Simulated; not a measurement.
A set of 12 reactions (hydrolysis), with CCSD(T)/CBS values in kJ/mol:

```json
{"reaction": "`CB([SiH3])Cl` + H₂O → `OB([SiH3])Cl` + CH₄", "ΔE": "-135.3"}
{"reaction": "`CN[SiH2]CN` + H₂O → `CN[SiH2]O` + CH₃NH₂", "ΔE": "-115.0"}
{"reaction": "`[SH][Ge][Br]` + H₂O → `[OH][Ge][SH]` + HBr", "ΔE": "48.2"}
{"reaction": "`BC(O)OC` + H₂O → `BO` + `COCO`", "ΔE": "-145.4"}
{"reaction": "`OB(F)[SiH2]Br` + H₂O → `OB(O)F` + `[SiH3]Br`", "ΔE": "-137.2"}
{"reaction": "`CCCCCCCCCCCC` + H₂O → `CCCCCCCCCCO` + `CC`", "ΔE": "47.1"}
{"reaction": "`[OH][Zr]([OH])([F])[SeH]` + H₂O → `[OH][Zr]([OH])([OH])[F]` + H₂Se", "ΔE": "-18.4"}
{"reaction": "`NC#[C][GeH3]` + H₂O → `OC#[C][GeH3]` + NH₃", "ΔE": "40.9"}
{"reaction": "`CO[Si](O)(O)O[SiH3]` + H₂O → `CO[Si](O)(O)O` + `O[SiH3]`", "ΔE": "29.9"}
{"reaction": "`F[Si](F)(F)[Si](F)(F)F` + H₂O → `O[Si](F)(F)F` + `F[SiH](F)F`", "ΔE": "-148.8"}
{"reaction": "`C[CH](S)[SbH2]` + H₂O → `CC(O)S` + `[SbH3]`", "ΔE": "60.2"}
{"reaction": "`B[SiH](F)OC` + H₂O → `CO[SiH](O)F` + BH₃", "ΔE": "-143.5"}
```

Gas-phase electronic energies from the program, PBE0-D4/def2-TZVP geometries. CBS: MP2 limit from def2 TZ/QZ plus the TZ coupled-cluster correction, frozen cores. This one scheme is used for every species. DFT in def2-TZVPP. def2 core potentials past Kr. For Br, Ge, Sb, Se, Zr outer-core shells are correlated without core-valence functions, which leaves a few kJ/mol of doubt a bond. Scalar relativity is left out up to krypton. One conformer a species, not always the lowest. Close contacts that the SMILES don't draw, and that count in the energies: O···B 1.65 Å in `BC(O)OC`.

**Question.** Give the mean, mean absolute and largest difference (level minus CCSD(T)/CBS, kJ/mol) for: PBE-D4, r2SCAN-D4, PBE0-D4, ωB97X-V, ωB97M-V, B2PLYP, r2SCAN, HF/def2-TZVPP, SCS-MP2/def2-TZVPP, CCSD/def2-TZVPP, CCSD(T)/def2-TZVPP, HF/def2-QZVPP, MP2/def2-QZVPP, CCSD/CBS(def2). (Estimate.)

**Answer.** The calculation gave: 
```
             level   mean  mean absolute  largest
            PBE-D4    4.0           10.4     30.6
         r2SCAN-D4   -4.7            6.1    -19.6
           PBE0-D4    1.4            6.3     16.9
           ωB97X-V   -6.0            7.1    -22.8
           ωB97M-V   -5.9            5.9    -18.8
            B2PLYP   -8.9            8.9    -17.2
            r2SCAN   -6.0            7.0    -21.3
     HF/def2-TZVPP  -22.1           22.1    -49.2
SCS-MP2/def2-TZVPP   -7.0            7.0    -11.6
   CCSD/def2-TZVPP   -6.7            6.7    -14.3
CCSD(T)/def2-TZVPP   -4.2            4.2    -10.6
     HF/def2-QZVPP  -22.1           22.2    -49.5
    MP2/def2-QZVPP   -0.2            4.2     11.9
    CCSD/CBS(def2)   -2.6            2.7     -7.4
```

The largest T1 diagnostic in the set is 0.017, for `[OH][Zr]([OH])([OH])[F]` (customary mark 0.02).

CCSD(T)/CBS is a level of theory with its own doubt, and the functionals carry their triple-zeta basis error, so these figures describe this set and don't rank the functionals.

Wall-clock times of runs on species here (2 to 38 atoms): PBE-D4/def2-TZVPP single point (37 runs), 0.25 to 4.9 s each on 2 to 11 threads, plus one NVIDIA H100 GPU for 3 of the runs; wB97X-V/def2-TZVPP single point (37 runs), 0.5 to 23 s each on 2 to 11 threads, plus one NVIDIA H100 GPU for 3 of the runs; MP2/def2-QZVPP single point (26 runs), 3.6 to 85 s each on 2 to 11 threads, plus one NVIDIA H100 GPU for 4 of the runs; PBE0-D4/def2-TZVP vibrational analysis (31 runs), 0.8 s to 7.9 min each on 2 to 4 threads, plus one NVIDIA H100 GPU for one of the runs. They ran on various AMD EPYC, Arm Neoverse and Intel Xeon processors (where recorded). Some hosts and some GPUs were shared with other jobs. The program was a development build.
